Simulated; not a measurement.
Reaction (formal exchange of groups at the Si–C bond): `NC#C[SiH3]` + `[CH3][SbH2]` → `[SiH3][CH2][SbH2]` + `C#CN`

Program: an electronic-structure code. Geometries: PBE0-D4/def2-TZVP. ΔE: electronic, gas phase. CBS: MP2 limit from def2 TZ/QZ plus the TZ coupled-cluster correction, frozen cores. This one scheme is used for every species. Functionals use def2-TZVPP. B3LYP here is the variant with VWN-RPA as its local correlation; programs differ in this. def2 core potentials past Kr. For Sb outer-core shells are correlated without core-valence functions, which leaves a few kJ/mol of doubt a bond. One conformer a species, not always the lowest.

Is it downhill or uphill in electronic energy at CCSD(T)/CBS, and by how much? (Estimate.)

The program gave: Uphill: ΔE = +37.7 kJ/mol.

What do these levels give: B3LYP-D4, CAM-B3LYP-D4, PBE-QIDH, r2SCAN, SCS-MP2/def2-QZVPP, CCSD/CBS(def2)? (Best estimate.)

Computed: B3LYP-D4 43.4, CAM-B3LYP-D4 42.9, PBE-QIDH 42.1, r2SCAN 47.6, SCS-MP2/def2-QZVPP 41.5, CCSD/CBS(def2) 38.4 kJ/mol.

Largest T1 diagnostic among the species: 0.013.

From BLYP to BHLYP (50 % exact exchange), in def2-TZVPP and without D4, ΔE moves by −3.3 kJ/mol. The D4 term adds −6.9 kJ/mol with B3LYP and −3.7 kJ/mol with PBE0; it sums over pairs of atoms, weighted by their polarisabilities, and B3LYP, whose exchange is more repulsive, gets the larger term.

Wall times of runs on species here (6 to 10 atoms): CAM-B3LYP-D4/def2-TZVPP single point (4 runs), 0.65 to 5.5 s each; B3LYP-D4/def2-TZVPP single point (4 runs), 0.75 to 7 s each; CCSD(T)/def2-TZVPP single point (4 runs), 3.3 s to 2.7 min each; CCSD(T)/def2-QZVPP single point, 2.9 min. They ran on 2 threads of Arm Neoverse V1 (where recorded). Some hosts were shared with other jobs. The program was a development build.
